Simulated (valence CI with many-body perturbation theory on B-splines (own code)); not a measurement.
# Th⁸⁵⁺: what each term of the Hamiltonian does

Calculated by configuration interaction combined with many-body perturbation theory (CI+MBPT): three valence electrons over a frozen Dirac-Fock core [He], a basis of 11 s, 11 p, 9 d, 7 f, 5 g, 2 h, 1 i functions for each j, with the one-electron correlation potential Σ1, the two-electron term Σ2, the three-electron term Σ3, Breit, model QED; selected CI, second order for the rest (own B-spline code, finite nucleus).

The last digits are not significant, and no measured levels were compared; by estimate large intervals hold to a few tenths of a per cent, small ones and those within an open d or f shell to about a per cent.

Each rung adds one term. CI alone is the Dirac-Coulomb CI over the frozen core; QED comes last and gives the full result, which names the levels. Energies are above (2s^2 2p1/2) J=1/2 on the same rung, in × 10³ cm⁻¹.

Levels are named by their leading jj configuration (3d3/2^4 stands for four electrons in 3d with j = 3/2), which in mixed levels can hold well under half, so a name can repeat and another be missing. Letters in brackets count levels of one name in rising energy.

```
                     Level  CI alone
        (2s 2p1/2^2) J=1/2    3103.8
        (2s^2 2p3/2) J=3/2     29953
(2s 2p1/2 2p3/2) J=3/2 [a]     32182
    (2s 2p1/2 2p3/2) J=5/2     32701
    (2s 2p1/2 2p3/2) J=1/2     33340
(2s 2p1/2 2p3/2) J=3/2 [b]     33426
     (2p1/2^2 2p3/2) J=3/2     36568
        (2s 2p3/2^2) J=5/2     62372
        (2s 2p3/2^2) J=1/2     63373
        (2s 2p3/2^2) J=3/2     63480
     (2p1/2 2p3/2^2) J=3/2     65992
     (2p1/2 2p3/2^2) J=5/2     66314
     (2p1/2 2p3/2^2) J=1/2     66751
           (2p3/2^3) J=3/2     96400
           (2s^2 3s) J=1/2    138077
        (2s^2 3p1/2) J=1/2    139087
```

(1) What do these energies become with core correlation, Breit and QED?

(2) How does the ionisation energy move along the ladder, and which term matters most?

Answers

(1) (2s 2p1/2^2) J=1/2 3132.3 (+28.41); (2s^2 2p3/2) J=3/2 29605 (-348.80); (2s 2p1/2 2p3/2) J=3/2 [a] 31831 (-351.43); (2s 2p1/2 2p3/2) J=5/2 32178 (-522.55); (2s 2p1/2 2p3/2) J=1/2 32993 (-346.78); (2s 2p1/2 2p3/2) J=3/2 [b] 32994 (-432.05); (2p1/2^2 2p3/2) J=3/2 36197 (-371.09); (2s 2p3/2^2) J=5/2 61582 (-789.90); (2s 2p3/2^2) J=1/2 62749 (-624.53); (2s 2p3/2^2) J=3/2 62753 (-726.50); (2p1/2 2p3/2^2) J=3/2 65256 (-736.03); (2p1/2 2p3/2^2) J=5/2 65424 (-889.80); (2p1/2 2p3/2^2) J=1/2 66064 (-687.17); (2p3/2^3) J=3/2 95326 (-1074.2); (2s^2 3s) J=1/2 137671 (-406.61); (2s^2 3p1/2) J=1/2 138671 (-416.55).

(2) CI alone 30033, + Σ1 30034, + Σ2 30034, + Σ3 30034, + Breit 29966, + QED 29961 eV. The largest step is Breit, -68 eV. NIST lists 29970 ± 220 eV (theoretical).

Time and hardware: the calculation behind this took 96 s of wall time on one thread of Arm Neoverse V2. The host was shared with other jobs.
